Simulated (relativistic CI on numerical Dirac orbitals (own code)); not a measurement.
**Slater and spin-orbit integrals, Bk XLIV**

Computed by Dirac-Coulomb-Breit CI, orbitals from a KLI potential per configuration, QED by a radiative potential, unscaled Slater integrals (own radial code, finite nucleus).

Slater integrals F^k, G^k are unscaled and averaged over j, outside the closed core [Ar] 3d10 4d10; ζ comes from projecting the Hamiltonian with its Breit term on Σ l·s of the shell.

- 4s²4p⁶4f⁸: F^2(4f,4f) = 363900, F^4(4f,4f) = 237980, F^6(4f,4f) = 174290, ζ(4f) = 41296 cm⁻¹; <r>(4f) = 0.2904, <r^2>(4f) = 0.09617 (bohr units).
- 4s²4p⁶4f⁷5s: F^2(4f,4f) = 366350, F^4(4f,4f) = 239690, F^6(4f,4f) = 175570, ζ(4f) = 41931, G^3(4f,5s) = 49179 cm⁻¹; <r>(4f) = 0.2887, <r^2>(4f) = 0.09505, <r>(5s) = 0.5167, <r^2>(5s) = 0.2982 (bohr units).
- 4s²4p⁵4f⁹: ζ(4p) = 1.8348e+06, F^2(4f,4f) = 363420, F^4(4f,4f) = 237650, F^6(4f,4f) = 174040, F^2(4p,4f) = 332570, G^2(4p,4f) = 266740, G^4(4p,4f) = 194670, ζ(4f) = 40933 cm⁻¹; <r>(4p) = 0.303, <r^2>(4p) = 0.1044, <r>(4f) = 0.2907, <r^2>(4f) = 0.09639 (bohr units).

Averages of the first 5 configurations, taken without configuration mixing, which lowers the lowest level and can move excited configurations by several eV; other configurations of the list can lie among them:

| Configuration | Parity | States | Average energy above the lowest level (eV) |
| --- | --- | --- | --- |
| 4s²4p⁶4f⁸ | even | 3003 | 59.1 |
| 4s²4p⁶4f⁷5s | odd | 6864 | 416.3 |
| 4s²4p⁵4f⁹ | even | 12012 | 899.7 |
| 4s4p⁶4f⁹ | odd | 4004 | 1312.5 |
| 4p⁶4f⁹5s | odd | 4004 | 2928.5 |

Time and hardware: the run behind this took 2.2 s on one thread (processor not recorded).
